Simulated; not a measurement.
Geometry (Å), basis def2-TZVPD:
```xyz
1

Hf     0.00000     0.00000     0.00000
```

Output of a run of the program:

```
Functional definition: PBE0
integrals: 0.01 GiB planned
430 factors; their error is unknown
mean field: 0.13 GiB planned
mean field evaluation 1: about -1294.7022 eV, gradient 4.4e0 eV
mean field evaluation 2: about -1294.8286 eV, gradient 1.3e0 eV
mean field evaluation 4: about -1294.8719 eV, gradient 3.7e-1 eV
mean field evaluation 8: about -1294.8600 eV, gradient 5.3e-2 eV
mean field evaluation 16: about -1295.1471 eV, gradient 8.2e-4 eV
mean field evaluation 32: about -1295.0555 eV, gradient 1.7e0 eV
mean field evaluation 64: about -1294.8760 eV, gradient 3.0e-1 eV
mean field evaluation 96: about -1295.1470 eV, gradient 4.5e-2 eV
mean field evaluation 128: about -1295.1384 eV, gradient 3.8e-1 eV
mean field evaluation 160: about -1295.1460 eV, gradient 3.4e-1 eV
mean field -1295.14705588 eV, -47.5957764214 hartree, gradient 4.6e-6 eV, S^2 1.366382; 14 other end points of the search recorded, 0 dependent functions left out
reference -1295.14707940 eV, -47.5957772858 hartree; 6, 5 occupied and 37, 38 virtual orbitals, 430 factors
Total energy: -1295.14707940 eV, -47.5957772858 hartree
```

**Question.** Write an input that produces this run.

**Answer.** Several could match; the one computed here: 
Input:
```yaml
crystal:
  periodic: [false, false, false]
  atoms:
    - {symbol: Hf, position_ang: [0.00000000, 0.00000000, 0.00000000]}
basis:
  gaussian:
    orbitals: def2-TZVPD
hamiltonian:
  xc: {name: PBE0}
total_charge: 1
magnetization: {spin_polarized: true, initial_magnetization: 1}
scf: {lower_state_search: full}
```

The determinant is spin-contaminated: <S^2> is 1.37 against 0.75 for a pure state.
